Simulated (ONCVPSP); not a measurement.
## An odd input for ONCVPSP 4.0.1 (thorium)

Command:

```bash
oncvpspr.x < Th.dat > Th.out
```

Input:

```
# ATOM AND REFERENCE CONFIGURATION
# atsym  z   nc   nv     iexc    psfile
  Th 90.00   14    4  -118130      upf
#
#   n    l    f
    1    0    2.00
    2    0    2.00
    2    1    6.00
    3    0    2.00
    3    1    6.00
    3    2   10.00
    4    0    2.00
    4    1    6.00
    4    2   10.00
    4    3   14.00
    5    0    2.00
    5    1    6.00
    5    2   10.00
    6    0    2.00
    6    1    6.00
    6    2    2.00
    7    0    1.00
    7    1    1.00
#
# PSEUDOPOTENTIAL AND OPTIMIZATION
# lmax
    3
#
#   l,   rc,      ep,       ncon, nbas, qcut
    0    3.40    0.00    4    8    1.70
    1    3.50    0.00    3    8    4.70
    2    3.80    0.00    3    8    4.00
    3    3.10    0.11    4    8    3.50
#
# LOCAL POTENTIAL
# lloc, lpopt,  rc(5),   dvloc0
    4    5    2.05    0.00
#
# VANDERBILT-KLEINMAN-BYLANDER PROJECTORs
# l, nproj, debl
    0    2    0.90
    1    2    3.40
    2    2    2.80
    3    2    1.70
#
# MODEL CORE CHARGE
# icmod, fcfact, rcfact
    3    0.00    0.00
#
# LOG DERIVATIVE ANALYSIS
# epsh1, epsh2, depsh
   -2.00    5.00    0.02
#
# OUTPUT GRID
# rlmax, drl
    6.00    0.01
#
# TEST CONFIGURATIONS
# ncnf
    4
# nvcnf
#   n    l    f
    4
    6    1    6.00
    6    2    2.00
    7    0    2.00
    7    1    0.00
#
    4
    6    1    6.00
    6    2    2.00
    7    0    1.00
    7    1    0.00
#
    4
    6    1    6.00
    6    2    2.00
    7    0    0.00
    7    1    0.00
#
    4
    6    1    5.00
    6    2    2.00
    7    0    2.00
    7    1    0.00
#
```

This is an input that runs to its end, with one change: model core set to icmod 3, fcfact 0.00, rcfact 0.00. The unchanged file is no sound one. Note: ghosts flagged at negative energy: s at -56.4 eV (a further GHOST(-) flag falls on a real empty level of the atom); GHOST(+) flagged for s at 43.6 eV. A true bound ghost makes a file unfit for plane-wave use.

Task: How does the run end?

Result: The program refuses the input: "test_data: must have fcfact>0.0 for icmod= 1 or 3".

```
ONCVPSP  (Optimized Norm-Conservinng Vanderbilt PSeudopotential)
relativistic version 4.0.1

test_data: must have fcfact>0.0 for icmod= 1 or 3
test_data: must have rcfact>0.0 for icmod= 3
ERROR: test_data found   2 ERROR; stopping
```
